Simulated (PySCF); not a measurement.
## NMR parameters of [In(NH2)4]-

[In(NH2)4]-, [H8InN4]-.

Geometry:
| atom | x (Å) | y (Å) | z (Å) |
| --- | --- | --- | --- |
| In1 | 0.004 | -0.009 | 0.002 |
| N2 | -0.004 | 0.286 | 2.124 |
| H3 | 0.487 | -0.505 | 2.548 |
| H4 | -0.970 | 0.165 | 2.441 |
| N5 | 2.074 | -0.186 | -0.527 |
| H6 | 2.542 | 0.661 | -0.192 |
| H7 | 2.131 | -0.100 | -1.546 |
| N8 | -0.945 | 1.617 | -1.022 |
| H9 | -0.568 | 2.483 | -0.627 |
| H10 | -1.925 | 1.630 | -0.725 |
| N11 | -1.117 | -1.743 | -0.570 |
| H12 | -1.105 | -1.786 | -1.593 |
| H13 | -0.573 | -2.564 | -0.291 |

Total charge -1.

GIAO calculations in PySCF on the PBE0-D3(BJ)/def2-SVP structure: isolated species, scalar relativity only through the core potential, equivalent atoms averaged; basis pcSseg-1 (def2-TZVP on In).

**Question.** Give the isotropic shieldings (ppm) with KT2, PBE0.

**Answer.** 
| atoms | environment | KT2 | PBE0 |
| --- | --- | --- | --- |
| N2/N5/N8/N11 | nitrogen bonded to In, 2 H | 261.0 | 270.0 |
| H3/H4/H6/H7/H9/H10/H12/H13 | hydrogen on a nitrogen bonded to In | 33.19 | 33.37 |
| HOMO–LUMO gap (eV) | – | 3.91 | 6.21 |

**Question.** And the chemical shifts, against references computed in the same way?

**Answer.** 
```json
{"atoms": "N2/N5/N8/N11", "nucleus, reference": "¹⁵N, NH3", "KT2": "3.3", "PBE0": "-4.4"}
{"atoms": "H3/H4/H6/H7/H9/H10/H12/H13", "nucleus, reference": "¹H, TMS", "KT2": "-2.01", "PBE0": "-2.10"}
```

**Question.** Which part of the shielding of N2/N5/N8/N11 depends on the functional?

**Answer.** Diamagnetic: KT2 310, PBE0 311 ppm; paramagnetic: KT2 -49, PBE0 -41 ppm. The diamagnetic part, set mainly by inner electrons, hardly moves; the paramagnetic part goes with low-lying magnetically allowed excitations and carries the spread.

In is described by an effective core potential, so it has no shielding of its own here; spin–orbit effects on the atoms bonded to it, which can be large, are absent, and the values of these neighbours are rough. Experimental scales use liquid or dissolved standards, which lie at an offset from isolated NH3 (liquid NH3: subtract about 20 ppm).

Wall time of the runs with 13 atoms in the input: PBE0/pcSseg-1 In:def2-TZVP NMR shielding, 21 s; KT2/pcSseg-1 In:def2-TZVP NMR shielding, 23 s. They ran on one thread of Arm Neoverse V1. The times give a sense of scale, and aren't a controlled comparison. The hosts were shared with other jobs.
